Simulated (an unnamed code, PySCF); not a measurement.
Al(Cl)2(Me)(OH2) (CH5AlCl2O), SMILES O.[CH3][Al]([Cl])[Cl] (of its parts, which are bonded in the computed structure), neutral, multiplicity 1. Atoms are numbered in the order given.

```xyz
10

Al    -0.3203    -0.1273    -0.2526
Cl     1.0727     1.4028    -0.8018
Cl     0.2278    -1.1945     1.5203
C     -1.3387    -1.0270    -1.6298
H     -1.7514    -0.3145    -2.3632
H     -2.1764    -1.6054    -1.2060
H     -0.7008    -1.7350    -2.1854
O     -1.5127     1.1371     0.7273
H     -1.4854     0.8912     1.6678
H     -1.1165     2.0224     0.6558
```

The structure is a stationary point at ωB97X-D3(BJ)/def2-SVP. The structure was generated by enumeration; whether it is a known compound was not checked.

Two levels are set side by side: PBE-D3(BJ)/def2-SVP (unnamed code) and ωB97X-D3(BJ)/def2-SVP (PySCF). Each level has its own optimised geometry; the coordinates shown are those of the second. Frequencies come from the Hessian of PySCF at each geometry. Differences are taken from unrounded values.

| quantity | ωB97X-D3(BJ) | PBE-D3(BJ) | PBE-D3(BJ) minus ωB97X-D3(BJ) |
|---|---|---|---|
| mean bond length (Å) | 1.496 | 1.509 | 0.013 |
| bond Al1–Cl2 (Å) | 2.141 | 2.163 | 0.022 |
| bond Al1–Cl3 (Å) | 2.141 | 2.163 | 0.022 |
| bond Al1–C4 (Å) | 1.935 | 1.944 | 0.009 |
| bond Al1–O8 (Å) | 1.995 | 2.013 | 0.018 |
| bond C4–H5 (Å) | 1.103 | 1.109 | 0.007 |
| bond C4–H6 (Å) | 1.103 | 1.109 | 0.007 |
| bond C4–H7 (Å) | 1.103 | 1.110 | 0.007 |
| bond O8–H9 (Å) | 0.972 | 0.985 | 0.013 |
| bond O8–H10 (Å) | 0.972 | 0.985 | 0.013 |
| highest harmonic wavenumber (cm⁻¹) | 3849 | 3635 | -213 |
| mean harmonic wavenumber (cm⁻¹) | 1190 | 1145 | -45 |
| zero-point energy (kcal/mol) | 40.84 | 39.29 | -1.55 |

GGA bonds tend to be longer and softer than those of functionals with exact exchange. Differences between two approximate levels are no errors against the true value.
